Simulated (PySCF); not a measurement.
Several orderings of computed values.

Species are written as SMILES; each is one conformer at its optimised geometry, gas phase (atoms past krypton carry core potentials, spin–orbit coupling is left out); the electronic structure was computed with PySCF and density fitting.

Dipoles, sizes and rotational constants follow the conformer. The torsions of the flexible species, by atom-mapped SMILES:
- `[CH3:1]/[CH:2]=[CH:3]\[CH:4]([CH3:5])[CH3:6]`: C2–C3–C4–C5 -119°
- `[CH3:1][C:2]([CH3:3])([CH3:4])[c:5]1[cH:6][cH:7][cH:8][n:9][cH:10]1`: C1–C2–C5–C6 -1°
- `[NH2:1][C:2](=[O:3])[N:4]1[N:5]=[CH:6][c:7]2[s:8][cH:9][cH:10][c:11]2[B:12]1[OH:13]`: N1–C2–N4–N5 -1°, H–N1–C2–O3 -2°, H–N1–C2–O3 -179°, H–O13–B12–C11 180°
- `[CH2:1]=[C:2]([CH3:3])[CH:4]([CH3:5])[CH3:6]`: C1–C2–C4–C5 112°
- `[CH2:1]=[C:2]([CH3:3])[CH2:4][CH2:5][CH3:6]`: C1–C2–C4–C5 -118°, C2–C4–C5–C6 60°
- `[CH2:1]=[CH:2]/[C:3](=[CH:4]/[F:5])[C:6]([F:7])=[C:8]([F:9])[F:10]`: C1–C2–C3–C4 176°, C2–C3–C6–F7 -46°
- `[CH2:1]=[CH:2][CH2:3][CH:4]([CH3:5])[CH3:6]`: C1–C2–C3–C4 -122°, C2–C3–C4–C5 62°
- `[F:1][C:2]1=[C:3]([C:4]([F:5])([F:6])[F:7])[CH:8]=[CH:9][CH2:10]1`: C2–C3–C4–F5 11°
- `[CH3:1][SiH2:2][SiH2:3][OH:4]`: C1–Si2–Si3–O4 -177°, H–O4–Si3–Si2 56°

Task: Rank by smallest rotational constant, highest first (PBE0-D3(BJ)/def2-SVP).
A. `CC(C)(C)C1=CC=CN=C1`
B. `C/C=C\C(C)C`
C. `O=c1occo1`
D. `O=c1cc(F)cco1`
E. `C=C(C)C(C)C`
F. `NC(=O)N1N=Cc2sccc2B1O`
G. `C=C(C)CCC`

Result: C (2.922 GHz), E (2.443 GHz), G (2.105 GHz), B (1.820 GHz), D (1.271 GHz), A (0.831 GHz), F (0.371 GHz).

Task: Rank by HOMO–LUMO gap, highest first (wB97X-D/def2-SVPD at PBE0-D3(BJ)/def2-SVP geometries).
A. `C[O][SnH]([O]C)[O]C`
B. `[CH3+]`
C. `NC(=O)N1N=Cc2sccc2B1O`
D. `CC(C)C(C)=C`
E. `FC(C1C=CCC=1F)(F)F`
F. `C=C/C(=C/F)C(F)=C(F)F`
G. `C=CCC(C)C`
H. `c1(=O)occo1`

Result: B (12.90 eV), G (11.33 eV), D (11.19 eV), H (10.97 eV), A (10.55 eV), E (9.36 eV), F (9.09 eV), C (8.34 eV).

Task: Rank by electronic spatial extent ⟨r²⟩ about the centre of nuclear charge, highest first (wB97X-D/def2-SVPD at PBE0-D3(BJ)/def2-SVP geometries).
A. `C=CCC(C)C`
B. `C[SiH2][SiH2]O`
C. `NC(=O)N1N=Cc2sccc2B1O`
D. `C=C(C)C(C)C`
E. `FC1=C(C(F)(F)F)C=CC1`
F. `O=C1OC=CO1`

Result: C (2750 bohr²), E (1303 bohr²), A (787 bohr²), B (732 bohr²), D (681 bohr²), F (406 bohr²).

Task: By how much do the two ends of that ranking differ?

Result: By 2344 bohr², between `NC(=O)N1N=Cc2sccc2B1O` and `O=c1occo1`.

Task: Rank by HOMO energy, highest first (wB97X-D/def2-SVPD at PBE0-D3(BJ)/def2-SVP geometries).
A. `[O]=[Tc](=[O])(=[O])[OH]`
B. `NC(=O)N1N=Cc2sccc2B1O`
C. `C=CCC(C)C`
D. `[CH3+]`
E. `C=C(C)C(C)C`
F. `C=C/C(=C/F)C(F)=C(F)F`
G. `O=C1OC=CO1`
H. `[H][Sn]([O]C)([O]C)[O]C`

Result: B (-8.58 eV), F (-8.70 eV), E (-8.88 eV), C (-9.21 eV), G (-9.38 eV), H (-9.77 eV), A (-11.89 eV), D (-23.58 eV).

Task: By how much do the two ends of that ranking differ?

Result: By 15.00 eV, between `NC(=O)N1N=Cc2sccc2B1O` and `[CH3+]`.

Task: Rank by lowest triplet excitation (Tamm–Dancoff), highest first (TDA wB97X-D/def2-SVPD at PBE0-D3(BJ)/def2-SVP geometries).
A. `c1csc2c1B(N(C(N)=O)N=C2)O`
B. `FC1=C(C(F)(F)F)C=CC1`
C. `[O]=[Tc](=[O])(=[O])[OH]`
D. `[H][Sn]([O]C)([O]C)[O]C`

Result: D (5.37 eV), C (3.67 eV), B (3.17 eV), A (3.07 eV).

Task: By how much do the two ends of that ranking differ?

Result: By 2.30 eV, between `[H][Sn]([O]C)([O]C)[O]C` and `NC(=O)N1N=Cc2sccc2B1O`.

Task: Rank by lowest singlet excitation, lowest first (TDDFT wB97X-D/def2-SVPD at PBE0-D3(BJ)/def2-SVP geometries).
A. `C=C/C(=C/F)C(F)=C(F)F`
B. `C=CCC(C)C`
C. `C[O][SnH]([O]C)[O]C`
D. `C=C(C)C(C)C`
E. `[CH3+]`

Result: A (5.36 eV), C (5.85 eV), E (6.02 eV), D (7.13 eV), B (7.38 eV).

Wall times: PBE0-D3(BJ)/def2-SVP geometry optimisation (7 runs, 8 to 23 atoms), 30 s to 7 min each; TDDFT wB97X-D/def2-SVPD (10 runs, 4 to 19 atoms), 2.1 s to 2.8 min each. They ran on one thread of various Arm Neoverse processors (where recorded). This isn't a like-for-like benchmark. Some hosts were shared, so the times are rough.
